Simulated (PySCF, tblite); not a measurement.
Isomers of C3H8F2OSi3. Level: GFN2-xTB in tblite, geometry and Hessian alike; calculated harmonic values, unscaled, isolated species. This tight-binding method is rough: wavenumbers can miss measured ones by several per cent, in bad cases by 10 to 20. Modes of hydrogen on silicon can be 10 to 20 % off. One conformer each.

Electronic energies: PBE0/pcSseg-1 single points on the GFN2-xTB geometries (PySCF, gas phase).

```csv
SMILES,"electronic energy, lowest = 0 (kJ/mol)"
O=C1[SiH2][SiH2][SiH2][C@@H]1C(F)F,53.2
C=C(F)[Si]1(CF)[SiH2]O[SiH2]1,0.0
O=CC(F)(F)[Si@@H]1C[SiH2][SiH2]1,113.0
```

Problem. How do GFN2-xTB zero-point energies change the relative energies?

Solution. 
```
                            SMILES  ZPE (kJ/mol)  of it from modes above 1550 cm⁻¹  electronic (kJ/mol)  with ZPE, lowest = 0 (kJ/mol)  lowest mode (cm⁻¹)  rings
     C=C(F)[Si]1(CF)[SiH2]O[SiH2]1         262.4                             136.5                  0.0                            0.0                  21      1
O=C1[SiH2][SiH2][SiH2][C@@H]1C(F)F         253.3                             125.4                 53.2                           44.1                  39      1
  O=CC(F)(F)[Si@@H]1C[SiH2][SiH2]1         251.8                             128.6                113.0                          102.3                  31      1
```

The zero-point energies span 10.6 kJ/mol, from `O=CC(F)(F)[Si@@H]1C[SiH2][SiH2]1` to `C=C(F)[Si]1(CF)[SiH2]O[SiH2]1`. The order is unchanged.

Problem. And how do the electronic energies of GFN2-xTB itself compare?

Solution. `C=C(F)[Si]1(CF)[SiH2]O[SiH2]1` 0.0; `O=C1[SiH2][SiH2][SiH2][C@@H]1C(F)F` 131.2; `O=CC(F)(F)[Si@@H]1C[SiH2][SiH2]1` 236.2 kJ/mol, lowest = 0. Against the energies above, taken from the same isomer `C=C(F)[Si]1(CF)[SiH2]O[SiH2]1`, the largest difference is 123.2 kJ/mol.

Wall times with 17 atoms in the input: PBE0/pcSseg-1 NMR shielding in PySCF (3 runs), 43 to 77 s each. They ran on one thread of Arm Neoverse N1 or Arm Neoverse V1. Each time covers all that its run computed. The hosts were shared with other jobs, which can slow a run.
